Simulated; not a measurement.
The numbers below are computed, except where a source is named.
All-electron atom: Mn3+ in [Ar] 3d4 (the NIST ground configuration).

Level of theory: non-relativistic Kohn-Sham, PBEsol, spin-polarised, spherical densities, point nucleus; open shells are filled with parallel spins first (a radial shooting solver on a logarithmic mesh with Libxc functionals).

Energy parts (eV):
| part | energy |
|---|---|
| total | -31225.928 |
| kinetic | 31199.474 |
| electron-nucleus | -73444.953 |
| Hartree | 12370.678 |
| exchange-correlation | -1351.127 |

Orbitals (lengths in bohr, moments of r in powers of bohr; r(90%) holds 90 % of the orbital's charge):
orbital,occ.,eigenvalue (eV),<r^2>,r(90%)
1s down,1,-6403.296,0.005090,0.110
1s up,1,-6403.286,0.005090,0.110
2s up,1,-769.3552,0.09449,0.438
2s down,1,-767.2549,0.09411,0.437
2p up,3,-664.7958,0.07601,0.407
2p down,3,-663.2190,0.07562,0.406
3s up,1,-121.5286,0.8352,1.27
3s down,1,-116.8324,0.8418,1.28
3p up,3,-91.5025,0.9302,1.37
3p down,3,-86.8680,0.9429,1.38
3d up,4,-43.0634,1.319,1.71
3d down,0,-38.6069,1.409,1.78

The highest occupied level is 3d up at -43.063 eV. The electron density at the nucleus is 1.055e+04 e/bohr^3. Summed over all electrons, <r^2> = 13.22 bohr^2, which gives a Langevin (diamagnetic) susceptibility term of -10.5 x 10^-6 cm^3/mol.

The run behind this took 0.12 s of wall time on one thread (processor not recorded).
